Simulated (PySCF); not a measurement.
## Does the structure fit the spectrum?

A compound C₆H₇ClO₂ gives the data below (simulated from a calculation) and was assigned the structure `C=C(Cl)[C@@H]1O[C@H](C)C1=O`.

13C{1H} NMR (computed): δ 159.5 (C), 87.1 (C), 86.8 (C), 63.3 (CH2), 36.7 (CH2), 16.5 (CH3).

1H NMR (400 MHz, computed): δ 4.48 (q, 2H), 4.31 (s, 2H), 1.31 (t, 3H).

- geometry from GFN2-xTB
- shielding tensors at PBE0/pcSseg-1 (GIAO)
- program: PySCF 2.14.0 with density-fitted response routines
- one averaged value for each set of equivalent atoms, isolated molecule, single conformer, non-relativistic Hamiltonian

Scale: 1H and 13C against TMS (reference shieldings calculated alike).

Task: Compare with the shifts computed for the proposed structure, pairing carbons in order of shift.

Result: Numbering as in the mapped SMILES `[CH2:1]=[C:2]([Cl:3])[C@@H:4]1[O:5][C@H:6]([CH3:7])[C:8]1=[O:9]` (H(Xn): hydrogen on atom n).

```
atom  computed for proposal  given list  difference
  C8                  208.2       159.5       +48.7
  C2                  149.1        87.1       +62.0
  C1                  118.2        86.8       +31.4
  C4                  103.9        63.3       +40.6
  C6                  101.2        36.7       +64.5
  C7                   21.6        16.5        +5.1
```

The rms difference is 46.6 ppm and the largest +64.5 ppm at C6 (sp3 CH bonded to O, α to a carbonyl). The carbon types in order of shift don't match either: C, C, CH2, CH, CH, CH3 for the proposal against C, C, C, CH2, CH2, CH3 in the data. The proposal doesn't fit.

Task: Which isomer fits?

Result: SMILES CCOC(=O)C#CCCl.

Carbon types of the structure: 3 × C, 2 × CH2, 1 × CH3, which accounts for all hydrogens. δC 159.5: ester carbonyl carbon; it is a carbonyl in resonance with an O or N lone pair, the region of acids, esters and amides. δC 87.1, 86.8: alkyne carbon; the triple bond shields along its axis, which puts it between sp3 and sp2 carbons. δC 63.3: sp3 CH2 bonded to O; pulled downfield by the heteroatom. δC 16.5: methyl carbon; saturated and bonded to C and H only.

Other isomers checked: C=C/C(=C/C(=O)Cl)OC (rms 61.4 ppm).

This is the structure that produced the data.

Carbons that carry Cl, above all several Cl atoms, come out too deshielded, partly because spin–orbit coupling is missing. Shifts are as computed. Against solution values, carbons near 30 ppm lie about +3 ppm off and those near 130 ppm about +5 ppm; carbons on Cl a further +6 ppm. Of 1211 compounds with measured shifts, 218 miss one by over three times the rms of a fit or turn the order of signals round; such compounds aren't used in these exercises. No couplings were computed; multiplicities are counted from neighbouring protons, with m where these are inequivalent, close in shift, in a saturated or five-membered ring or joined by F or P, and br s for small geminal =CH2 splittings.

Time and hardware: 3 timed runs behind this (PBE0/pcSseg-1 NMR shielding; inputs of 16 atoms) took 89 s to 3.7 min of wall time each, on one thread of Intel Xeon at 2.5 GHz (where recorded). Some hosts were shared with other jobs, which can slow a run.
